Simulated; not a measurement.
Start from `BC(F)[SiH2][SiH3]` and change one atom or group to get `BC(F)BC`.

PBE0-D4/def2-TZVP geometries, multiplicity 1. Each molecule was computed in one conformer, which needn't be the lowest.

```csv
property,`BC(F)[SiH2][SiH3]`
HOMO–LUMO gap (PBE0/def2-TZVPP) / eV,6.72
HOMO energy (PBE/def2-TZVPP) / eV,-6.80
LUMO energy (ωB97M-V/def2-TZVPP) / eV,0.52
HOMO energy (ωB97M-V/def2-TZVPP) / eV,-10.24
HOMO–LUMO gap (PBE/def2-TZVPP) / eV,4.47
HOMO energy (B3LYP/def2-TZVPP) / eV,-7.88
```

(1) What does the change do to each property? (An estimate is asked.)

Answers

(1) Computed: 
```
                             property  `BC(F)BC`  shift
 HOMO–LUMO gap (PBE0/def2-TZVPP) / eV       6.74   0.02
    HOMO energy (PBE/def2-TZVPP) / eV      -7.00  -0.20
LUMO energy (ωB97M-V/def2-TZVPP) / eV       0.14  -0.38
HOMO energy (ωB97M-V/def2-TZVPP) / eV     -10.86  -0.62
  HOMO–LUMO gap (PBE/def2-TZVPP) / eV       4.23  -0.24
  HOMO energy (B3LYP/def2-TZVPP) / eV      -8.31  -0.43
```

B3LYP here is the variant with VWN-RPA as its local correlation; programs differ in this.

Positive LUMOs are unbound, so they and the gaps depend on the basis.

Wall-clock times of runs on species here (12 to 13 atoms): PBE0-D4/def2-TZVPP single point (2 runs), 2.6 to 2.9 s each; PBE0-D4/def2-TZVP relaxation (2 runs), 34 s to 1.9 min each. They ran on 4 threads of Arm Neoverse V1 or Intel Xeon Platinum 8488C. The hosts were shared, so the times are rough. The program was a development build.
